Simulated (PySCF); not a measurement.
SMILES C[N](C)[Bi]([TeH])[N](C)C (C4H13BiN2Te) (GFN2-xTB optimised geometry):

```
21

Bi     0.674     0.824     0.000
N      0.675    -0.753    -1.501
C      1.915    -1.481    -1.573
C      0.245    -0.320    -2.805
H      1.784    -2.373    -2.195
H      2.741    -0.890    -2.009
H      2.211    -1.800    -0.576
H      0.963     0.359    -3.299
H      0.114    -1.191    -3.454
H     -0.715     0.190    -2.723
N      0.694    -0.504     1.682
C      1.958    -0.625     2.362
C      0.022    -1.768     1.545
H      1.804    -1.072     3.349
H      2.687    -1.255     1.824
H      2.394     0.365     2.500
H      0.555    -2.478     0.897
H     -0.098    -2.229     2.530
H     -0.966    -1.606     1.120
Te    -2.096     0.824     0.000
H     -2.211     2.478     0.000
```

Computed with PySCF with PBE0/def2-SVP, def2 effective core potentials past Kr.

Q: What are the frontier orbital energies and the dipole moment?

A: HOMO-2 -6.16 eV, HOMO-1 -5.89 eV, HOMO -5.77 eV, LUMO -1.19 eV, LUMO+1 -0.41 eV; dipole moment 2.52 D.

On the same geometry PBE/def2-SVP, def2 effective core potentials past Kr (PySCF) gives HOMO-2 -5.09 eV, HOMO-1 -4.60 eV, HOMO -4.50 eV, LUMO -1.82 eV, LUMO+1 -1.12 eV; dipole moment 2.31 D.
